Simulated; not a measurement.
All-electron atom: Cd+ in [Kr] 4d10 5s1.

All-electron calculation, Dirac Kohn-Sham, revPBE, spin-unpolarised, spherical densities, point nucleus. Program: a radial shooting solver on a logarithmic mesh with Libxc functionals.

Energy parts (eV):
| part | energy |
|---|---|
| total | -152272.916 |
| kinetic | 159681.291 |
| electron-nucleus | -369041.942 |
| Hartree | 61297.892 |
| exchange-correlation | -4210.156 |

Orbitals (lengths in bohr, moments of r in powers of bohr; <r^-3> diverges for s and p1/2):
orbital,occ.,eigenvalue (eV),<r^4>,<r>,<r^-3>,<r^2>,small-component weight
1s1/2,2,-26519.44,4.063e-06,0.03039,-,0.001249,3.10e-02
2s1/2,2,-3943.431,0.0007159,0.1313,-,0.02037,6.51e-03
2p1/2,2,-3671.266,0.0004648,0.1112,-,0.01520,6.52e-03
2p3/2,4,-3478.818,0.0005392,0.1164,3750,0.01652,6.25e-03
3s1/2,2,-742.1512,0.03298,0.3580,-,0.1467,1.85e-03
3p1/2,2,-633.1511,0.03245,0.3494,-,0.1420,1.79e-03
3p3/2,4,-598.7785,0.03650,0.3604,681.7,0.1508,1.72e-03
3d3/2,4,-406.0966,0.03242,0.3326,105.6,0.1318,1.60e-03
3d5/2,6,-399.1125,0.03365,0.3361,99.08,0.1344,1.58e-03
4s1/2,2,-114.6246,1.156,0.8797,-,0.8769,4.76e-04
4p1/2,2,-79.7292,1.612,0.9397,-,1.012,4.17e-04
4p3/2,4,-73.9257,1.842,0.9706,115.0,1.080,3.95e-04
4d3/2,4,-20.8661,7.378,1.260,10.97,1.920,2.46e-04
4d5/2,6,-20.1619,7.883,1.279,10.15,1.979,2.40e-04
5s1/2,1,-12.9040,104.1,2.658,-,8.061,5.52e-05
5p1/2,0,-7.4902,302.8,3.422,-,13.50,3.17e-05
5p3/2,0,-7.1691,344.8,3.544,6.332,14.45,2.95e-05

The highest occupied level is 5s1/2 at -12.904 eV. Summed over all electrons, <r^2> = 38.36 bohr^2, which gives a Langevin (diamagnetic) susceptibility term of -30.4 x 10^-6 cm^3/mol. The density falls to 0.001 e/bohr^3 at r = 3.86 bohr.

Run time: the calculation behind this took 0.17 s (wall time) on one thread (processor not recorded).
